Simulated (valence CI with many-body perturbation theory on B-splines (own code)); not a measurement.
# From CI to CI+MBPT in Es⁵⁸⁺

Computed by configuration interaction combined with many-body perturbation theory (CI+MBPT): five valence electrons over a frozen Dirac-Fock core [Kr], radial functions for each j: 7 s, 7 p, 8 d, 6 f, 4 g, 1 h, with the one-electron correlation potential Σ1, the two-electron term Σ2, the three-electron term Σ3, Breit, model QED; selected CI, second order for the rest (own B-spline code, finite nucleus).

No measured spectrum was set against this ion. As an estimate, large intervals hold to a few tenths of a per cent, small ones and those within an open d or f shell to about a per cent. The list stops below the first excitations out of the core. Only levels of the ground parity were solved; by the run's estimate the other parity begins above the list, which can be wrong where configurations are misplaced.

Each rung adds one term. CI alone is the Dirac-Coulomb CI over the frozen core; QED comes last and gives the full result, which names the levels. Energies are above (4d3/2^4 4d5/2) J=5/2 on the same rung, in eV.

Levels are named by their leading jj configuration (3d3/2^4 stands for four electrons in 3d with j = 3/2), which in mixed levels can hold well under half, so a name can repeat and another be missing. Letters in brackets count levels of one name in rising energy.

| Level | CI alone | Σ1 | Σ2 | Σ3 | Breit | QED | Full |
| --- | --- | --- | --- | --- | --- | --- | --- |
| (4d3/2^3 4d5/2^2) J=5/2 [a] | 76.17 | +0.215 | +0.382 | +0.117 | -1.299 | +0.193 | 75.78 |
| (4d3/2^3 4d5/2^2) J=7/2 [a] | 83.39 | +0.216 | +0.089 | -0.013 | -1.488 | +0.192 | 82.38 |
| (4d3/2^3 4d5/2^2) J=3/2 [a] | 84.08 | +0.215 | +0.291 | -0.050 | -1.250 | +0.191 | 83.48 |
| (4d3/2^3 4d5/2^2) J=11/2 | 85.39 | +0.218 | -0.140 | -0.029 | -1.899 | +0.191 | 83.73 |
| (4d3/2^3 4d5/2^2) J=9/2 | 88.20 | +0.218 | -0.138 | -0.061 | -1.666 | +0.192 | 86.75 |
| (4d3/2^3 4d5/2^2) J=5/2 [b] | 90.22 | +0.218 | -0.019 | -0.088 | -1.477 | +0.193 | 89.05 |
| (4d3/2^3 4d5/2^2) J=7/2 [b] | 92.79 | +0.219 | -0.180 | -0.184 | -1.515 | +0.192 | 91.32 |
| (4d3/2^3 4d5/2^2) J=1/2 | 92.83 | +0.220 | +0.037 | -0.133 | -1.318 | +0.194 | 91.83 |
| (4d3/2^3 4d5/2^2) J=3/2 [b] | 103.37 | +0.220 | +0.183 | -0.281 | -1.221 | +0.194 | 102.47 |
| (4d3/2^2 4d5/2^3) J=5/2 [a] | 158.30 | +0.428 | +0.716 | +0.065 | -2.587 | +0.383 | 157.31 |
| (4d3/2^2 4d5/2^3) J=7/2 [a] | 164.42 | +0.431 | +0.387 | -0.021 | -2.801 | +0.384 | 162.80 |
| (4d3/2^2 4d5/2^3) J=11/2 | 165.77 | +0.433 | +0.162 | -0.016 | -3.188 | +0.383 | 163.54 |
| (4d3/2^2 4d5/2^3) J=9/2 [a] | 166.44 | +0.432 | +0.252 | -0.049 | -3.024 | +0.384 | 164.44 |
| (4d3/2^2 4d5/2^3) J=1/2 [a] | 168.31 | +0.432 | +0.435 | -0.087 | -2.528 | +0.383 | 166.94 |
| (4d3/2^2 4d5/2^3) J=13/2 | 169.85 | +0.435 | -0.073 | -0.079 | -3.520 | +0.383 | 167.00 |
| (4d3/2^2 4d5/2^3) J=3/2 [a] | 169.16 | +0.429 | +0.821 | -0.136 | -2.558 | +0.383 | 168.10 |
| (4d3/2^2 4d5/2^3) J=5/2 [b] | 170.25 | +0.432 | +0.358 | -0.132 | -2.765 | +0.384 | 168.53 |
| (4d3/2^2 4d5/2^3) J=9/2 [b] | 173.93 | +0.431 | +0.456 | -0.164 | -2.955 | +0.384 | 172.08 |
| (4d3/2^2 4d5/2^3) J=7/2 [b] | 175.61 | +0.434 | +0.096 | -0.218 | -3.002 | +0.384 | 173.31 |
| (4d3/2^2 4d5/2^3) J=3/2 [b] | 176.24 | +0.432 | +0.184 | -0.297 | -2.784 | +0.383 | 174.16 |
| (4d3/2^2 4d5/2^3) J=5/2 [c] | 175.65 | +0.431 | +0.542 | -0.204 | -2.607 | +0.384 | 174.19 |
| (4d3/2^2 4d5/2^3) J=1/2 [b] | 179.53 | +0.431 | +0.500 | -0.307 | -2.580 | +0.383 | 177.96 |
| (4d3/2^2 4d5/2^3) J=7/2 [c] | 180.44 | +0.433 | +0.357 | -0.297 | -2.867 | +0.384 | 178.45 |
| (4d3/2^2 4d5/2^3) J=9/2 [c] | 185.84 | +0.434 | +0.045 | -0.309 | -2.943 | +0.385 | 183.46 |
| (4d3/2^2 4d5/2^3) J=3/2 [c] | 193.71 | +0.434 | -0.032 | -0.430 | -2.549 | +0.384 | 191.51 |
| (4d3/2^2 4d5/2^3) J=5/2 [d] | 196.56 | +0.434 | +0.147 | -0.462 | -2.566 | +0.385 | 194.50 |

The middle columns are the shifts that each term adds.

Task: How does the ionisation energy move along the ladder, and which term matters most?

Result: CI alone 3691.7, + Σ1 3694.6, + Σ2 3698.6, + Σ3 3698.5, + Breit 3696.4, + QED 3696.4 eV. The largest step is Σ2, 4.0 eV. NIST lists 3694 ± 6 eV (theoretical).

Cost: the calculation behind this took 3.5 min on one thread of Arm Neoverse V2. The host was shared with other jobs, which can slow a run.
